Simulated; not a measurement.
## Nudged elastic band run: GeH4S2Se

Input file:

```yaml
crystal:
  periodic: [false, false, false]
  atoms:
    - { symbol: S, position_ang: [-0.683523, 1.258675, -1.350868] }
    - { symbol: Ge, position_ang: [0.270436, 0.425931, 0.48026] }
    - { symbol: S, position_ang: [2.329341, -0.143157, -0.119866] }
    - { symbol: Se, position_ang: [-1.067295, -1.312106, 1.339542] }
    - { symbol: H, position_ang: [-1.940425, 1.110076, -0.874492] }
    - { symbol: H, position_ang: [0.432864, 1.433016, 1.629803] }
    - { symbol: H, position_ang: [1.915902, -0.869704, -1.181992] }
    - { symbol: H, position_ang: [-1.165199, -1.959932, 0.021814] }
basis:
  gaussian: { orbitals: def2-SVP }
hamiltonian:
  xc: pbe0
  dispersion: d4
neb:
  order_check: false
  images: 7
  f_tol: 0.05
  max_iterations: 58
  initial_path: linear
  final_atoms:
    - { symbol: S, position_ang: [-1.09884315, 1.53459581, -0.81552137] }
    - { symbol: Ge, position_ang: [0.26908873, 0.37928797, 0.50567421] }
    - { symbol: S, position_ang: [2.3315084, 0.08822385, -0.26769211] }
    - { symbol: Se, position_ang: [-0.59831676, -1.78246023, 0.85040566] }
    - { symbol: H, position_ang: [-1.18667129, 0.55273017, -1.73982806] }
    - { symbol: H, position_ang: [0.41540289, 1.22347965, 1.77938433] }
    - { symbol: H, position_ang: [1.94535829, -0.76292149, -1.24421498] }
    - { symbol: H, position_ang: [-1.98542609, -1.29013672, 0.87599332] }
```

Run as:

```bash
$ dft run input.yaml --threads 2 --pin off --max-ram 3072MiB --backend cpu --events-out ev --progress --plain --runs-dir out
```

Output, in part (warnings, iteration lines, the closing report on the highest movable image, with atoms numbered from 0):

```
NEB end point (image 0): max|allowed force component| = 9.342e-3 eV/Å (the criterion of neb.relax_end_points is 1.000e-2)
NEB end point (image 8): max|allowed force component| = 7.869e-3 eV/Å (the criterion of neb.relax_end_points is 1.000e-2)
NEB iter   1: max|band force component| = 3.220e1 eV/Å  barrier→ = 12.7658 eV  barrier← = 12.7754 eV  Δτ_max = 0.1972 Å  (221 SCF iters)
NEB iter   2: max|band force component| = 6.845e0 eV/Å  barrier→ = 1.5404 eV  barrier← = 1.5500 eV  Δτ_max = 0.1943 Å  (224 SCF iters)
NEB iter   3: max|band force component| = 3.562e0 eV/Å  barrier→ = 0.7056 eV  barrier← = 0.7152 eV  Δτ_max = 0.2000 Å  (194 SCF iters)
NEB iter   4: max|band force component| = 5.478e-1 eV/Å  barrier→ = 0.1596 eV  barrier← = 0.1692 eV  Δτ_max = 0.1068 Å  (203 SCF iters)
NEB iter   5: max|band force component| = 2.329e-1 eV/Å  barrier→ = 0.1162 eV  barrier← = 0.1257 eV  CI = image 4  Δτ_max = 0.1014 Å  (201 SCF iters)
NEB iter   6: max|band force component| = 3.079e-1 eV/Å  barrier→ = 0.1138 eV  barrier← = 0.1234 eV  CI = image 4  Δτ_max = 0.0368 Å  (200 SCF iters)
NEB iter   7: max|band force component| = 1.592e-1 eV/Å  barrier→ = 0.1119 eV  barrier← = 0.1215 eV  CI = image 4  Δτ_max = 0.0346 Å  (198 SCF iters)
NEB iter   8: max|band force component| = 2.138e-2 eV/Å  barrier→ = 0.1120 eV  barrier← = 0.1215 eV  CI = image 4  Δτ_max = 0.0000 Å  (369 SCF iters)
Total energy: -143561.90006626 eV, -5275.8025176841 hartree
Atom 0 at    -0.670575     1.418458    -1.260945 Å, force    -0.006149    -0.002775     0.010434 eV/Å
Atom 1 at     0.325972     0.457800     0.492053 Å, force    -0.003118     0.001355    -0.007467 eV/Å
Atom 2 at     2.397019    -0.181607     0.003719 Å, force     0.001388    -0.006492    -0.001665 eV/Å
Atom 3 at    -0.979279    -1.343360     1.293045 Å, force     0.003456     0.003418     0.001480 eV/Å
Atom 4 at    -1.617427     0.466726    -1.394328 Å, force     0.007370     0.002242    -0.003856 eV/Å
Atom 5 at     0.523868     1.493746     1.608339 Å, force     0.000478     0.000904    -0.001718 eV/Å
Atom 6 at     2.010275    -1.063335    -0.944135 Å, force    -0.000765     0.004021     0.004185 eV/Å
Atom 7 at    -1.897752    -1.305629     0.146452 Å, force    -0.002661    -0.002673    -0.001393 eV/Å
Dipole moment:    -0.273912    -0.171444    -0.128009 e Å
```

The run converged. Another band between the same ends (7 images) ends at a top of the same energy, where a vibrational analysis finds 2 clearly imaginary modes.

Final band (atoms are numbered from 1 in the order of the input):

| image | path coordinate (Å) | energy (kJ/mol) | dihedral S3–Ge2–Se4–H8 (°) |
| --- | --- | --- | --- |
| 0 | 0.00 | 0.0 | -70 |
| 1 | 0.34 | 0.9 | -80 |
| 2 | 0.67 | 4.1 | -92 |
| 3 | 1.01 | 8.7 | -104 |
| 4 | 1.35 | 10.8 | -115 |
| 5 | 1.69 | 8.4 | -129 |
| 6 | 2.03 | 3.5 | -142 |
| 7 | 2.37 | 0.1 | -153 |
| 8 | 2.71 | -0.9 | -162 |

Run time: 4.5 min on 2 threads of Arm Neoverse V1, on a shared host, peak memory 0.36 GiB.
